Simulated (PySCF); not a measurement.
## Ce(II) with different ligands

Computed with PySCF 2.14.0, PBE0, def2-SVP on the ligands, density fitting, scalar-relativistic core potentials, no spin-orbit coupling, vacuum. The metal has lcecp-0-SVP with ECP48. Each complex is relaxed within the symmetry of a template of the same shape. Distances are means of the shortest metal–ligand contacts, charges and spins Mulliken's; removal energies are rigid, with the ligand's formal charge and no counterpoise, so too large; for an anion taken off a cation in vacuum most of it is the attraction of opposite charges, and multiply charged cations can part far more cheaply with an electron moved from ligand to metal. lcecp potentials hold a fixed number of 4f electrons in the core, out of states, spins and gaps. Ligands: NC cyanide bound by N.

| complex | point group | M–first ligand (Å) | charge on M (e) | dipole (D) | removal of one first-named ligand (eV) | strongest infrared band, degenerate modes summed (cm⁻¹) | unstable modes (below −25 cm⁻¹) |
| --- | --- | --- | --- | --- | --- | --- | --- |
| CeF2 | C2v | 2.175 | 1.06 | 6.55 | 9.55 | 492 | 0 |
| CeBr2 | C2v | 2.857 | 0.91 | 5.90 | 7.02 | 215 | 0 |
| CeCl2 | C2v | 2.683 | 0.88 | 6.56 | 7.78 | 302 | 0 |
| Ce(NH2)2 | C2v | 2.364 | 0.76 | 5.05 | 8.87 | – | 0 |
| Ce(CN)2 | C2v | 2.598 | 1.08 | 8.19 | 6.92 | 308 | 0 |
| Ce(NC)2 | C2v | 2.498 | 1.01 | 3.41 | 7.12 | 356 | 0 (lowest -11 cm⁻¹, within noise) |

Question: A further member has point group C2v, M–first ligand (Å) 2.230, charge on M (e) 0.48, dipole (D) 6.92, removal of one first-named ligand (eV) 7.92, strongest infrared band, degenerate modes summed (cm⁻¹) 1155, unstable modes (below −25 cm⁻¹) 0. Which complex is it?

Answer: CeH2. Other answers can fit too; this one was computed.

Members with unstable modes aren't minima as they stand: saddle points kept by symmetry or, where the modes are soft, flat surfaces and noise. Moved off a saddle point of the template and relaxed again: Ce(NH2)2. One start shape was tried for each, so a minimum needn't be the lowest isomer. Oxidation states forced by the potential, rare, strongly oxidising or of another configuration in reality: CeF2, CeH2, CeBr2, CeCl2, Ce(NH2)2, Ce(CN)2, Ce(NC)2.

Cost: 28 timed runs behind this (inputs of 3 to 7 atoms) took 0.2 to 95 s of wall time each (median 8.5 s), on 2 threads of various AMD EPYC and Arm Neoverse processors. The hosts were shared, so the times are rough.
